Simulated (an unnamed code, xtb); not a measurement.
## Ranking isomers of CH5AlSe2

8 gas-phase structures of CH5AlSe2, found in a search over its isomers (lower ones may exist). Each was relaxed with GFN2-xTB; where two conformers were screened, the lower at r2SCAN-D4/def2-SVP is listed:

A. `C[Se][AlH][SeH]`, a singlet
B. `[AlH3-][Se@@+]1C[Se]1`, a singlet
C. `[CH3][Al]([SeH])[SeH]`, a singlet
D. `[CH3][Al@@H-]1[Se][SeH+]1`, a singlet
E. `[CH2]1[AlH2-][SeH+][Se]1`, a singlet
F. `[CH3][AlH][Se][SeH]`, a singlet
G. `C1[Se][AlH2-][SeH+]1`, a singlet
H. `C[Se@+]1[AlH2-][Se]1`, a singlet

**Question.** Which do you expect lowest at r2SCAN-D4/def2-SVP, and how would the others follow?

**Answer.** Calculated order at r2SCAN-D4/def2-SVP: C (0.0), A (67.0), D (115.8), F (139.0), H (143.8), G (226.5), E (261.7), B (381.0) kJ/mol.

Energies above the lowest of each column, in kJ/mol; the last columns are at PBE0-D3(BJ)/def2-SVP geometries and were run for some of them only (a dash: not run or not comparable):

| structure | GFN2-xTB | HF/STO-3G | r2SCAN-D4/def2-SVP | PBE0-D3(BJ)/def2-SVP | CCSD(T)/def2-SVP + ΔMP2/def2-TZVPP |
| --- | --- | --- | --- | --- | --- |
| C | 38.5 | 0.0 | 0.0 | 0.0 | 0.0 |
| A | 22.8 | 61.7 | 67.0 | 61.4 | 58.1 |
| D | 44.9 | 111.0 | 115.8 | – | – |
| F | 54.8 | 116.2 | 139.0 | – | – |
| H | 0.0 | 140.2 | 143.8 | – | – |
| G | 112.6 | 221.0 | 226.5 | – | – |
| E | 111.6 | 263.0 | 261.7 | – | – |
| B | 122.3 | 452.4 | 381.0 | – | – |

CCSD(T)/def2-SVP + ΔMP2/def2-TZVPP puts C lowest of those it was run on; GFN2-xTB picks H. Some further structures that were screened fall inside this span and aren't listed. Flexible structures stand in one conformer each, not always the lowest. Frequencies (PBE0-D3(BJ)/def2-SVP) were run for A, C alone. ΔMP2 is the change of the MP2 energy from the smaller to the larger basis.

Over these structures GFN2-xTB departs from r2SCAN-D4/def2-SVP by 63.2 kJ/mol on average once a common shift is removed. The r2SCAN-D4/def2-SVP energy: about 2.7 s on a shared host (unnamed code).

Hardware used for the timed runs behind this: 2 threads of Intel Xeon Platinum 8488C (Sapphire Rapids). The machines were shared with other jobs. The unnamed code was a development build.
